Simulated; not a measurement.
Spin polarisation of the 6d2 shell in neutral thorium. Start: [Rn] 6d(up 1, down 1) 7s2; electrons of 6d are moved from spin down to spin up, other shells keep equal spins. Calculated with a radial shooting solver on a logarithmic mesh with Libxc functionals: non-relativistic Kohn-Sham, PBE, spin-polarised, spherical densities, point nucleus.

| moment (Bohr magnetons) | E - E(0) (eV) | e(6d up) (eV) | e(6d down) (eV) | 7s down minus up (eV) | 6p down minus up (eV) |
|---|---|---|---|---|---|
| 0 | 0.000 | -4.607 | -4.607 | 0.000 | 0.000 |
| 0.5 | -0.030 | -4.724 | -4.483 | 0.117 | 0.204 |
| 1 | -0.121 | -4.832 | -4.349 | 0.234 | 0.409 |
| 1.5 | -0.271 | -4.931 | -4.208 | 0.350 | 0.614 |
| 2 | -0.482 | -5.020 | -4.058 | 0.466 | 0.820 |

At moment 2 the spin-polarisation energy is -0.482 eV and the 6d exchange splitting 0.963 eV, that is 0.481 eV per Bohr magneton; E = -I m^2/4 would give I = 0.482 eV.

Timing: 5 timed runs behind this needed 0.36 to 0.37 s of wall time each (median 0.36 s), on one thread (processor not recorded).
